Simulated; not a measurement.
Results of a calculation; reference values are marked as such.
The aluminium ion Al11+, 2 electrons, occupied as 1s1 2p1 (not the ground configuration). Code: a radial shooting solver on a logarithmic mesh with Libxc functionals. Model: scalar-relativistic Kohn-Sham, r2SCAN, spin-polarised, spherical densities, finite nucleus; open shells are filled with parallel spins first; meta-GGA in the generalised Kohn-Sham scheme; Fermi nuclear charge, rms radius 3.061 fm.

Unscreened Slater integrals over Kohn-Sham orbitals (eV). They are taken over the spin-up orbitals.

F0(2p,2p): 60.270
F2(2p,2p): 28.991
F0(2p,1s): 81.175
G1(2p,1s): 15.733
F0(1s,1s): 220.73

Derived for the open shells (J is the average intra-shell exchange parameter used in DFT+U). 2p: J = F2/5 = 5.798 eV.

The calculation behind this took 0.06 s of wall time on one thread (processor not recorded).
